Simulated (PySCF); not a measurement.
silver atom (Ag), doublet (core potentials on Ag).

The PySCF input:
```python
from pyscf import gto, scf, dft, solvent

mol = gto.Mole()
mol.atom = '''
    Ag    0.000000    0.000000    0.000000
'''
mol.basis = 'def2-tzvp'
mol.ecp = {'Ag': 'def2-tzvp'}
mol.charge = 0
mol.spin = 1
mol.verbose = 4
mol.build()

mf = dft.UKS(mol)
mf.xc = 'b3lyp'
mf = mf.PCM()
mf.with_solvent.method = 'IEF-PCM'
mf.with_solvent.eps = 35.688
mf.kernel()
```

Problem. What does this run give for the HOMO energy, total energy, dipole moment, <S^2>, number of basis functions?

Solution. 
* **HOMO energy**: -4.98 eV
* **total energy**: -147.0293 Eh
* **dipole moment**: 0.00 D
* **<S^2>**: 0.751
* **number of basis functions**: 40

These values belong to the state on which the SCF converged, which isn't shown to be the lowest.
